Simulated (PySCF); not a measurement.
Working out the ionisation energy of At

At [Xe] 4f14 5d10 6s2 6p5 (2P) → At⁺ [Xe] 4f14 5d10 6s2 6p4 (3P). Computed with PySCF 2.14 in ANO-RCC-VTZP, with scalar relativity by spin-free X2C-1e. Frozen: [Kr] 4d10 4f14. Energies in hartree (1 hartree = 27.21139 eV):

```tsv
part	At (lower)	At⁺ (upper)
UHF	-22866.180069	-22865.849284
MP2 opposite-spin	-0.472026	-0.447461
MP2 same-spin	-0.261549	-0.251290
```

Q: What does Hartree-Fock give?

A: (-22865.849284) − (-22866.180069) = 0.330785 hartree = 9.001 eV.

Q: What do MP2 and SCS-MP2 (6/5 opposite-spin, 1/3 same-spin) give?

A: The opposite-spin parts differ by 0.668 eV and the same-spin parts by 0.279 eV. MP2: 9.001 + (0.668) + (0.279) = 9.948 eV. SCS-MP2: 9.001 + 1.2 × (0.668) + (0.279)/3 = 9.896 eV.

Reference: 9.318 eV (measured; NIST Atomic Spectra Database, ionization energies), between the lowest levels; spin-orbit coupling is absent from the calculation.

What remains against the reference includes basis incompleteness, the frozen core and correlation beyond second order.
